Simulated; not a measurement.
The gradient vanishes at this geometry of Si2H2 (point group C2h).

```xyz
4

Si     0.4302     0.0000    -0.9616
Si    -0.4302     0.0000     0.9616
H     -0.3499     0.0000    -2.2497
H      0.3499     0.0000     2.2497
```
Charge 0, spin multiplicity 1.

**Question.** Is this stationary point a minimum or a saddle point for PBE-D3(BJ)/def2-TZVP, restricted? Give the evidence from the Hessian.

**Answer.** Minimum. Harmonic wavenumbers (cm⁻¹): 214, 265, 566, 598, 2107, 2114. The finite-difference Hessian keeps the D3 coordination weights fixed. Another start of this set ends 20.0 kcal/mol lower at this level (three-dimensional, 5 bonds (2 H with 2 neighbours, 2 Si with 3 neighbours); C2v).
